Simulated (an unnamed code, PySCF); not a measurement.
Energy difference 2 R1 → P1, each structure at its B3LYP-D3(BJ)/def2-TZVP stationary point, reached from a drawn start (curvature not checked).
P1, Cl4 (SMILES ClCl.ClCl) (charge 0, multiplicity 1, Z-matrix in Å and degrees):
```
Cl
Cl 1 2.0148
Cl 1 3.5898 2 163.71
Cl 3 2.0138 1 73.71 2 180.00
```
R1: Cl2 (SMILES ClCl), charge 0, multiplicity 1.

P less R. No zero-point or thermal terms. One arrangement of each flexible species, with no search for the lowest. No counterpoise correction.

Frozen-core correlation throughout.

Run with the unnamed code; PySCF for the D3/D4 terms. All values are computed, each at the level named.

| level | reaction energy (kJ/mol) |
|---|---|
| PBE-D3(BJ)/def2-TZVPPD | -6.0 |
| r2SCAN-D3(BJ)/def2-TZVPPD | -5.6 |
| B3LYP-D3(BJ)/def2-TZVPPD | -5.7 |
| PBE0-D4/def2-TZVPPD | -5.4 |
| BHLYP-D3(BJ)/def2-TZVPPD | -5.4 |
| BHLYP-D4/def2-TZVPPD | -5.7 |
| CAM-B3LYP/def2-TZVPPD | ? |
| MP2/aug-cc-pV(Q+d)Z | ? |
| CCSD(T)/aug-cc-pV(Q+d)Z | ? |

Problem. Fill in the missing entries.

Solution. 
- CAM-B3LYP/def2-TZVPPD, reaction energy (kJ/mol): -1.0
- MP2/aug-cc-pV(Q+d)Z, reaction energy (kJ/mol): -7.1
- CCSD(T)/aug-cc-pV(Q+d)Z, reaction energy (kJ/mol): -5.5
